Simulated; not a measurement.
Results of a calculation; reference values are marked as such.
Fm3+, 97 electrons, occupied as [Rn] 5f9.5 7s1.5 (fractional occupations, a model configuration).

Code: a radial shooting solver on a logarithmic mesh with Libxc functionals. Model: scalar-relativistic Kohn-Sham, r2SCAN, spin-unpolarised, spherical densities, finite nucleus; meta-GGA in the generalised Kohn-Sham scheme; Fermi nuclear charge, rms radius 5.89 fm (estimated from 0.836 A^(1/3) + 0.57 fm).

Energy parts (eV):
part                       energy
total                  -944082.27
kinetic                1153625.32
electron-nucleus      -2425916.14
Hartree                 343139.57
exchange-correlation    -14931.02

Orbitals (lengths in bohr, moments of r in powers of bohr; <r^-3> diverges for s and p1/2; r(90%) holds 90 % of the orbital's charge):
orbital  occ.  eigenvalue (eV)  r(90%)       <r^4>   <1/r>  <r^-3>
1s          2        -142754.4  0.0225   1.240e-07   143.7       -
2s          2        -27660.17  0.0790  0.00001624   33.97       -
2p          6        -22239.56  0.0789  0.00001626   26.92   68370
3s          2        -7214.301   0.191   0.0005701   12.41       -
3p          6        -5733.749   0.204   0.0007309   10.46   17180
3d         10        -4607.861   0.193   0.0005732   9.591    1749
4s          2        -1964.708   0.399     0.01103   5.436       -
4p          6        -1481.490   0.439     0.01603   4.674    4723
4d         10        -1050.270   0.464     0.01974   4.212   446.1
4f         14        -614.9317   0.467     0.02010   3.868   102.7
5s          2        -485.5202   0.800      0.1812   2.504       -
5p          6        -331.1526   0.912      0.3046   2.133    1208
5d         10        -182.5912    1.07      0.5738   1.802   97.22
6s          2         -99.9971    1.73       3.928   1.092       -
6p          6         -61.4345    2.14       9.232  0.8654   209.6
5f        9.5         -45.6061    1.58       2.783   1.298   13.01
7s        1.5         -27.4383    3.96       107.7  0.4498       -

The highest occupied level is 7s at -27.438 eV. Summed over all electrons, <r^2> = 56.68 bohr^2, which gives a Langevin (diamagnetic) susceptibility term of -44.9 x 10^-6 cm^3/mol. The electron density at the nucleus is 1.368e+07 e/bohr^3 (large components only). The density falls to 0.001 e/bohr^3 at r = 4.09 bohr.

The run behind this took 0.16 s (wall time) on one thread (processor not recorded).
